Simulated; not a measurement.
Computed with frozen-core CCSD(T)/def2-TZVPD // CAM-B3LYP-D3(BJ)/def2-TZVPD.

Input:
```yaml
crystal:
  periodic: [false, false, false]
  atoms:
    - { symbol: B, position_ang: [0.996545, 0.435748, -0.072983] }
    - { symbol: Si, position_ang: [-0.715448, -0.597795, 0.138885] }
    - { symbol: O, position_ang: [-0.337266, 0.984765, -0.316582] }
    - { symbol: H, position_ang: [1.697715, 0.191424, -1.037386] }
    - { symbol: H, position_ang: [1.583538, 0.787642, 0.933585] }
    - { symbol: H, position_ang: [-1.678944, -0.562601, 1.297179] }
    - { symbol: H, position_ang: [-1.546137, -1.239184, -0.942699] }
basis:
  gaussian: { orbitals: def2-TZVPD }
correlation:
  method: ccsd_t
total_charge: -1
```

Output:

```
WARN dft: RAYON_NUM_THREADS=2 ignored (pool sized by the plan → 2); use --threads N
Functional definition: HF
1046 factors; integrals over basis functions are off by at most 9.3e-4 eV
mean field evaluation 1: about -10634.9337 eV, gradient 1.9e1 eV
mean field evaluation 2: about -10634.9379 eV, gradient 1.9e1 eV
mean field evaluation 4: about -10636.3135 eV, gradient 3.5e0 eV
mean field evaluation 8: about -10636.3454 eV, gradient 4.8e-4 eV
mean field evaluation 16: about -10636.3385 eV, gradient 1.7e-1 eV
mean field -10636.34538422 eV, -390.8784832963 hartree, gradient 2.6e-6 eV, S^2 0.000000; 0 other end points of the search recorded, 0 dependent functions left out
7 core orbitals not correlated
reference -10636.34538422 eV, -390.8784832963 hartree; 9, 9 occupied and 140, 140 virtual orbitals, 1046 factors
second order -13.27995395 eV of doubles, -0.00000000 eV of singles
cycle   1  -13.59128998 eV  change   -3.1e-1 eV  update   1.0e-1
cycle   2  -14.00809133 eV  change   -4.2e-1 eV  update   3.4e-2
cycle   3  -14.12042154 eV  change   -1.1e-1 eV  update   1.8e-2
cycle   4  -14.11308151 eV  change    7.3e-3 eV  update   4.9e-3
cycle   5  -14.10960124 eV  change    3.5e-3 eV  update   2.2e-3
cycle   6  -14.11017545 eV  change   -5.7e-4 eV  update   7.7e-4
cycle   7  -14.10998232 eV  change    1.9e-4 eV  update   3.3e-4
cycle   8  -14.10983055 eV  change    1.5e-4 eV  update   1.3e-4
cycle   9  -14.10988992 eV  change   -5.9e-5 eV  update   6.3e-5
cycle  10  -14.10992594 eV  change   -3.6e-5 eV  update   2.4e-5
cycle  11  -14.10990050 eV  change    2.5e-5 eV  update   9.6e-6
cycle  12  -14.10990516 eV  change   -4.7e-6 eV  update   4.2e-6
perturbative correction -0.59937391 eV, -0.0220265848 hartree
Total energy: -10651.05466328 eV, -391.4190393316 hartree
```

Cost: about 50 core-seconds (a rough figure).
